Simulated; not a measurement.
Reactions of BF2HS, SMILES `FB(F)S`.

Gas-phase electronic energies from the program, PBE0-D4/def2-TZVP geometries. CCSD(T)/CBS is the MP2 limit (def2-TZVPP, def2-QZVPP) plus CCSD(T) − MP2 in def2-TZVPP, frozen cores. This one scheme is used for every species. DFT in def2-TZVPP. B3LYP here is the variant with VWN-RPA as its local correlation; programs differ in this. For Ge, Mg outer-core shells are correlated without core-valence functions, which leaves a few kJ/mol of doubt a bond. Scalar relativity is left out up to krypton. One conformer a species, not always the lowest.

```
                                                         reaction  B3LYP-D4 (kJ/mol)  ωB97M-V (kJ/mol)  r2SCAN-D4 (kJ/mol)  HF/CBS(def2) (kJ/mol)  CCSD(T)/CBS(def2) (kJ/mol)
`FB(F)S` + `CO[C]1=[CH][GeH2]1` → `COB(F)S` + `F[C]1=[CH][GeH2]1`                 47                45                  50                     45                          49
                                 `FB(F)S` + HCl → `FB(S)Cl` + H–F                 62                61                  60                     80                          56
                  `FB(F)S` + `BO[SiH2]N` → `BOB(F)S` + `N[SiH2]F`                -12               -11                 -11                    -12                         -14
               `FB(F)S` + `F[SiH](F)F` → `FB(F)[Si](F)(F)F` + H₂S                 91                96                  99                    100                          96
          `FB(F)S` + `C[CH2][Mg][O]C` → `CCB(F)S` + `C[O][Mg][F]`                -71               -69                 -73                    -75                         -73
                              `FB(F)S` + CH₃NH₂ → `CNB(F)S` + H–F                 24                25                  26                     41                          18
                        `FB(F)S` + `CCC#CF` → `CCB(F)S` + `FC#CF`                269               270                 273                    290                         278
                              `FB(F)S` + `SBS` → `FB(S)S` + `FBS`                 25                25                  27                     28                          27
  `FB(F)S` + `BC(F)[SiH2][SiH3]` → `FB(S)[SiH2][SiH3]` + `BC(F)F`                216               223                 223                    207                         220
                      `FB(F)S` + `C[SiH3]` → `C[SiH2]B(F)F` + H₂S                 82                84                  87                     88                          81
```

Largest T1 diagnostic: 0.015, for `FB(S)[SiH2][SiH3]`.

Wall times of runs on species here (2 to 13 atoms): PBE0-D4/def2-TZVPP single point (28 runs), 0.15 to 3.8 s each on 2 to 4 threads; r2SCAN-D4/def2-TZVPP single point (28 runs), 0.45 to 7 s each on 2 to 4 threads; wB97M-V/def2-TZVPP single point (28 runs), 0.55 to 16 s each on 2 to 4 threads; CCSD(T)/def2-QZVPP single point (7 runs), 0.75 s to 3.1 min each on 2 threads, plus one NVIDIA H100 GPU for 2 of the runs; PBE0-D4/def2-TZVP relaxation (28 runs), 0.6 s to 1.9 min each on 2 to 4 threads, plus one NVIDIA H100 GPU for one of the runs; PBE0-D4/def2-TZVP vibrational analysis (23 runs), 1.2 s to 3.1 min each on 2 to 4 threads. They ran on various AMD EPYC, Arm Neoverse and Intel Xeon processors (where recorded). Some hosts and some GPUs were shared, so the times are rough. The program was a development build.
